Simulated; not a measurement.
The numbers below are computed, except where a source is named.
Task: The mean radii <r> (bohr) of the occupied orbitals of an atom or ion are listed with their occupations. Code: a radial shooting solver on a logarithmic mesh with Libxc functionals. Model: scalar-relativistic Kohn-Sham, r2SCAN, spin-polarised, spherical densities, finite nucleus; meta-GGA in the generalised Kohn-Sham scheme; Fermi nuclear charge, rms radius of each element as measured or else 0.836 A^(1/3) + 0.57 fm.

| orbital | occ. | <r> |
|---|---|---|
| 1s | 2 | 0.01548 |
| 2s | 2 | 0.06296 |

Name the element and its charge. Open shells, if any, are filled with parallel spins first.

Result: Z = 84, polonium, charge +80: Po80+ in [He] 2s2. The 1s radius gives Z: for a bare nucleus <r> = (2 gamma + 1)/(2Z) with gamma = sqrt(1 - (Z/c)^2), 0.01536 bohr for Z = 84, and screening makes it slightly larger (0.01548 here). The occupations add up to 4, and the charge is Z minus that.

Cost: the run behind this took 0.05 s of wall time on one thread (processor not recorded).
